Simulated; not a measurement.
Start from `NB(O)CF` and change one atom or group to get `C=CB(N)CF`.

PBE0-D4/def2-TZVP geometries, multiplicity 1. Each molecule was computed in one conformer, which needn't be the lowest.

```json
{"property": "HOMO energy (ωB97M-V/def2-TZVPP) / eV", "`NB(O)CF`": "-10.44"}
{"property": "LUMO energy (PBE/def2-TZVPP) / eV", "`NB(O)CF`": "-0.21"}
{"property": "size of the dipole moment (B3LYP/def2-TZVPP) / D", "`NB(O)CF`": "2.66"}
{"property": "HOMO energy (B3LYP/def2-TZVPP) / eV", "`NB(O)CF`": "-7.78"}
{"property": "HOMO–LUMO gap (B3LYP/def2-TZVPP) / eV", "`NB(O)CF`": "8.00"}
{"property": "HOMO–LUMO gap (ωB97M-V/def2-TZVPP) / eV", "`NB(O)CF`": "12.34"}
```

(1) What does the change do to each property? (An estimate is asked.)

## Answers

(1) The program gave:
```csv
property,`C=CB(N)CF`,shift
HOMO energy (ωB97M-V/def2-TZVPP) / eV,-9.87,0.57
LUMO energy (PBE/def2-TZVPP) / eV,-1.74,-1.53
size of the dipole moment (B3LYP/def2-TZVPP) / D,3.12,0.46
HOMO energy (B3LYP/def2-TZVPP) / eV,-7.37,0.41
HOMO–LUMO gap (B3LYP/def2-TZVPP) / eV,6.38,-1.62
HOMO–LUMO gap (ωB97M-V/def2-TZVPP) / eV,11.17,-1.17
```

With PBE0 the HOMO rises by 0.42 eV and the LUMO falls by 1.38 eV, so the gap narrows by about 1.80 eV. PBE moves the HOMO by 0.11 eV and ωB97M-V by 0.57 eV. Dipoles are sizes alone; their direction can turn.

B3LYP here is the variant with VWN-RPA as its local correlation; programs differ in this.

Positive LUMOs are unbound, so they and the gaps depend on the basis.

Wall times of runs on species here (10 to 13 atoms): PBE0-D4/def2-TZVPP single point (2 runs), 2.5 to 3.2 s each; wB97M-V/def2-TZVPP single point (2 runs), 9.5 to 13 s each; PBE0-D4/def2-TZVP relaxation (2 runs), 24 to 73 s each. They ran on 4 threads of AMD EPYC 7R43 or Arm Neoverse V1. The hosts were shared, and the program was a development build.
